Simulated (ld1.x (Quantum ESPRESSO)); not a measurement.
# LDA (PZ) PAW dataset for tungsten (W), scalar-relativistic all-electron reference.

tungsten, PAW, made with ld1.x (Quantum ESPRESSO) 7.5 (LDA (PZ), scalar-relativistic). Core [Xe], reference 4f14 5d4.5 6s1.5 6p0. Waves: 6s (bound): rcut 2.60, rcutus 2.90 bohr; 6s channel at -0.1 Ry: rcut 2.60, rcutus 2.90 bohr; 6p (bound, empty): rcut 3.65, rcutus 4.00 bohr; 6p channel at 0.55 Ry: rcut 3.65, rcutus 4.00 bohr; 5d (bound): rcut 1.75, rcutus 2.30 bohr; 5d channel at 0.95 Ry: rcut 1.75, rcutus 2.30 bohr; 4f (bound): rcut 0.65, rcutus 0.75 bohr; 4f channel at -1.1 Ry: rcut 0.65, rcutus 0.75 bohr. Local part: all-electron potential smoothed inside 0.80 bohr (lloc = -1). Core correction: Bessel-smoothed model core inside 0.40 bohr. Augmentation charge: BESSEL, radius 0.50 bohr.

All-electron outer shells of the reference configuration (LDA (PZ), scalar-relativistic, ld1.x):

```csv
shell,level (eV),outermost node (bohr),outermost maximum (bohr)
5s,-78.29,0.53,0.96
5p,-42.44,0.57,1.09
4f,-32.44,–,0.43
6s,-5.63,1.28,2.67
5d,-4.07,0.63,1.50
6p,-1.35,1.54,3.79
```

(1) Is the overlap operator S = 1 + Σ q|β⟩⟨β| positive definite (Bessel basis up to 400 Ry)?

Results:

(1) No: its lowest eigenvalue is -1.189, in the s channel, so the generalised eigenproblem breaks down once the basis is large enough.

Its largest configuration-test error is +4383 meV (4f14 5d3 6s0 6p0), which is poor. 7 of 9 tests not solved or not reliable. Not counted: 4f14 5d4 6s2 6p0 (solver errors, printed error -5845 eV); 4f14 5d4 6s2 6p0 (spin-polarised) (solver errors, printed error -5832 eV); 4f14 5d5 6s1 6p0 (solver errors, printed error -5830 eV); 4 more.

The ghost test of this file was not conclusive. Its overlap operator is not positive definite in a basis up to 400 Ry (lowest eigenvalue s -1.19, p -0.38), so the file is unfit for use: the generalised eigenproblem breaks down once the basis is large enough, and its test numbers describe a broken file.

The calculation behind this took 6.8 s on one thread (processor not recorded).
